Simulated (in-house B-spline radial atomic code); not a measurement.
A calculation on Si: its settings, and results tabulated from the run. Computed with a radial B-spline atomic code at the basis-set limit: non-relativistic PW91, spin-polarised, spherical fractional occupations, point nucleus.

Command:
```bash
python run_scf.py task.json out
```
Settings:
```
Z                14
configuration    [Ne] 3s2 3p2
hamiltonian      nr
method           pw91,pw91
spin_polarised   True
```

Output (hartree, bohr):
```
 radial grid: 54 intervals, B-splines of order 8, outer radius 50 bohr

 iter        energy (Eh)    residual
    1        -288.501702    2.12e-01
    2        -289.062694    9.09e-02
    3        -289.347350    1.81e-02
    4        -289.362455    5.67e-03
    5        -289.362999    1.95e-03
    6        -289.363259    3.77e-04
    7        -289.363261    7.93e-05
    8        -289.363262    9.00e-06
    9        -289.363262    2.87e-07
   10        -289.363262    1.21e-08

 total energy                      -289.36326
 kinetic                             288.9244
 electron-nucleus                   -689.6074
 Hartree                             132.0903
 exchange-correlation                -20.7706

 orbital      occ     eigenvalue          <r>       <r^2>       <1/r>       <r^4>       r_max
 1s up      1.000       -65.4793     0.111655   0.0167749     13.5698 0.000727385     0.07298
 1s down    1.000       -65.4739     0.111647   0.0167726     13.5706 0.000727179     0.07298
 2s up      1.000        -5.0979     0.570057    0.388483     2.56712    0.280107       0.456
 2s down    1.000        -5.0919      0.56995    0.388193     2.56672    0.279098      0.4562
 2p up      3.000        -3.5132     0.538066    0.365607     2.45809    0.299668      0.3879
 2p down    3.000        -3.5051     0.537851    0.365018     2.45792    0.297385      0.3881
 3s up      1.000        -0.4180      2.16488     5.44756    0.625189     50.5604       1.798
 3s down    1.000        -0.3562       2.1687     5.50859    0.629904     53.3537       1.776
 3p up      2.000        -0.1713      2.74292     9.01432    0.490161     156.556        2.15
```

Timing: the run behind this took 0.1 s of wall time on one thread (processor not recorded).
